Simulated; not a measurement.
Consider the redistribution: `[SiH3]C[SiH2][SeH]` + `[F][Hf]([F])([F])[Cl]` → `[SiH3]C[SiH2]Cl` + `[F][Hf]([F])([F])[SeH]`.

Gas-phase electronic energies from the program, PBE0-D4/def2-TZVP geometries. CCSD(T)/CBS is the MP2 limit (def2-TZVPP, def2-QZVPP) plus CCSD(T) − MP2 in def2-TZVPP, frozen cores. DFT in def2-TZVPP. def2 core potentials past Kr. For Hf, Se outer-core shells are correlated without core-valence functions, which leaves a few kJ/mol of doubt a bond. Scalar relativity is left out up to krypton. Each species was taken in one conformer, which may not be the lowest.

```csv
level,ΔE (kJ/mol)
r2SCANh-D4,27.2
CAM-B3LYP-D4,27.2
ωB97X-V,28.2
B2PLYP,23.6
PBE,25.6
r2SCAN,26.6
LC-ωPBE,27.7
MP2/def2-SVP,34.1
```

Q: What does CCSD(T)/CBS give? (An estimate is asked.)

A: the program gave: +26.7 kJ/mol. The listed levels differ from it by 0.5, 0.5, 1.5, -3.1, -1.1, -0.1, 1.0, 7.4 kJ/mol.

Largest T1 diagnostic among the species: 0.016.

Leaving LDA and LC-ωPBE aside and taking each functional with its dispersion term where it has one, the values, not all of them listed here, spread over 7.6 kJ/mol, from B2PLYP to revPBE-D4. The D4 term adds +5.5 kJ/mol with B3LYP and +3.0 kJ/mol with PBE0; it sums over pairs of atoms, weighted by their polarisabilities, and B3LYP, whose exchange is more repulsive, gets the larger term. At CCSD(T), def2-SVP lies +8.0 kJ/mol from the extrapolated value and def2-TZVPP −1.6 kJ/mol.

B3LYP here is the variant with VWN-RPA as its local correlation; programs differ in this.

CCSD(T)/CBS has its own doubt, a few kJ/mol and more with outer-core shells, so smaller differences from it don't rank the levels.

Wall times of runs on species here (5 to 12 atoms): revPBE-D4/def2-TZVPP single point (4 runs), 1.2 to 3.3 s each; CAM-B3LYP-D4/def2-TZVPP single point (4 runs), 1.7 to 6 s each; wB97X-V/def2-TZVPP single point (4 runs), 4.7 to 14 s each; CCSD(T)/def2-TZVPP single point (4 runs), 70 s to 3 min each. They ran on 4 threads of Arm Neoverse V2 or Intel Xeon Platinum 8581C (where recorded). Some hosts were shared with other jobs. The program was a development build.
